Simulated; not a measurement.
CH₃F₂GaSe, SMILES `[F][Ga]([F])[CH2][SeH]`. Total charge 0; spin multiplicity 1. The structure was optimised at the PBE0-D4/def2-TZVP level. It is one conformer, not always the lowest.

```xyz
8

F    -2.068    0.038   -1.207
Ga   -0.325   -0.058   -1.145
F     0.351   -0.847   -2.545
C     0.676    0.525    0.404
Se    0.339   -0.931    1.689
H     1.747    0.503    0.213
H     0.395    1.484    0.831
H    -1.114   -0.714    1.759
```

(1) What is the dipole moment at r2SCAN/def2-TZVPP? (An estimate is asked.)

(2) And with PBE, B3LYP, ωB97M-V? (Best estimate.)

(3) Give the Mulliken charges with r2SCAN, PBE, B3LYP in def2-TZVPP. (Best estimate.)

Results:

(1) The program gave: 3.29 D, with components (1.52, 1.80, 2.30) D in this frame, pointing from negative to positive charge.

(2) The calculation gave: PBE 3.26 D, B3LYP 3.36 D, ωB97M-V 3.26 D.

(3) The program gave:
```
atom  r2SCAN    PBE  B3LYP
  F1   -0.38  -0.34  -0.38
 Ga2    0.77   0.66   0.77
  F3   -0.37  -0.32  -0.37
  C4   -0.28  -0.32  -0.35
 Se5   -0.08  -0.06  -0.05
  H6    0.13   0.15   0.15
  H7    0.13   0.15   0.16
  H8    0.08   0.08   0.07
```

B3LYP here is the variant with VWN-RPA as its local correlation; programs differ in this.

Wall-clock times of runs on this molecule (8 atoms): PBE0-D4/def2-TZVPP single point, 4.6 s; B97M-V/def2-TZVPP single point, 11 s; wB97M-V/def2-TZVPP single point, 16 s; PBE0-D4/def2-TZVP relaxation, 1.8 min; PBE0-D4/def2-TZVP vibrational analysis, 3.2 min. They ran on 4 threads of Arm Neoverse V2. The hosts were shared with other jobs. The program was a development build.
